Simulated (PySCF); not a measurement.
Li₂, singlet, geometry from GFN2-xTB (such geometries of metal compounds can be far from the true shape).

The PySCF input:
```python
from pyscf import gto, scf, dft

mol = gto.M(
    atom='''
Li   -0.00000000   -0.00000000   -1.14955728
Li    0.00000000    0.00000000    1.14955728
''',
    basis='3-21g',
    verbose=4,
)

mf = dft.RKS(mol)
mf.xc = 'pbe'
mf.kernel()
```

Problem. What does this run give for the HOMO energy, HOMO-LUMO gap, Mulliken (on the basis functions themselves) charges in atom order, number of basis functions?

Solution. 
| Property | Value |
|---|---|
| HOMO energy | -3.30 eV |
| HOMO-LUMO gap | 1.66 eV |
| Mulliken (on the basis functions themselves) charges in atom order | Li1 0.00, Li2 0.00 |
| number of basis functions | 18 |
